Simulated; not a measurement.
AlMe2(OH) (C2H7AlO), relaxed as a singlet with RKS PBE-D4/def2-SVP, starting from the GFN2-xTB geometry. Force threshold 0.02 eV/Å.

Start:

```
atom    x (Å)    y (Å)    z (Å)
 Al1  -0.2987   0.2537   0.0335
  C2  -0.6747  -1.5251  -0.7975
  C3   1.4948   0.8195   0.7118
  O4  -1.5436   1.3247   0.1653
  H5   0.1621  -2.2199  -0.7129
  H6  -0.9053  -1.4301  -1.8621
  H7  -1.5445  -2.0024  -0.3388
  H8   1.4932   0.9458   1.7982
  H9   1.7880   1.7864   0.2928
 H10   2.2865   0.1069   0.4729
 H11  -2.2578   1.9405   0.2367
```

Estimate the energy that the relaxation releases and the steps that it takes.

0.08 eV, in 4 steps; 7 s on 2 threads of Arm Neoverse V1 on a shared host. No frequencies were taken in this run, so the end may be a saddle point.

Does the start keep its bonding and symmetry?

By distances, no bond broke or formed. The bond that changes most is Al1–O4, from 1.65 to 1.69 Å (atoms count from 1). Point group C2 at the start, C2 at the end, both within 0.05 Å.

Predict the relaxed structure.


```tsv
atom	x (Å)	y (Å)	z (Å)
Al1	-0.281	0.241	0.031
C2	-0.654	-1.509	-0.779
C3	1.481	0.799	0.692
O4	-1.559	1.336	0.167
H5	0.196	-2.218	-0.689
H6	-0.879	-1.399	-1.862
H7	-1.547	-1.986	-0.322
H8	1.466	0.916	1.797
H9	1.774	1.787	0.278
H10	2.286	0.075	0.447
H11	-2.282	1.957	0.240
```
Bond lengths: 2 × Al–C 1.96 Å; 1 × Al–O 1.69 Å; 6 × C–H 1.11 Å; 1 × H–O 0.96 Å.
